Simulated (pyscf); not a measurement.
Optimised with ωB97X-D3(BJ)/def2-SVP in PySCF. MP2 and CC: frozen core, UHF for open shells. ΔMP2 is the change of the MP2 total energy from the triple- to the quadruple-zeta basis.

Q: Estimate by transition-state theory (the high-pressure limit) the rate constant of `[SiH2]1[AsH][AsH]1` → `[SiH2]=[As][AsH2]` (singlet surface; As–H, As–Si broken, As–H formed) at 600 K, with CCSD(T)/def2-TZVPP + ΔMP2(QZVPP) energies (ideal gas, 1 atm, RRHO with modes under 100 cm⁻¹ raised to 100, one conformer, R ln 2 for chiral ones without a mode under 150 cm⁻¹; no tunnelling).

A: The electronic barrier is 60.5 kcal/mol and the thermal terms add -3.9, so ΔG‡ = 56.6 kcal/mol. With k_BT/h = 1.25e+13 s⁻¹ and RT = 1.192 kcal/mol, k = 3.0e-08 s⁻¹. This is the high-pressure limit; at low enough pressure the true rate is lower. Wigner's tunnelling factor for 791i cm⁻¹ would be 1.15. A shift of 1 kcal/mol in the barrier changes k by a factor 2.3. On the reactant side the descent ends in the cis ring (both As–H bonds on one side; no frequency run), 1.9 kcal/mol over the trans ring, which is the zero used here, so k supposes that the two forms are in equilibrium. The cis ring lies 66.8 kcal/mol under the saddle at ωB97X-D3(BJ)/def2-TZVP. At ωB97X-D3(BJ)/def2-TZVP the barrier from the zero used here is 68.7 kcal/mol. One saddle was located; it need not be the lowest between these sides. The CCSD(T) − MP2 part came from the unnamed code, without density fitting, on the same reference. The frozen core leaves the outer d or s,p core shells of the metals and heavy elements correlated in the MP2 and CC values, and def2-TZVPP describes them poorly, which can shift differences by a few kcal/mol. Elements up to Kr have no core potential and no relativistic terms here.
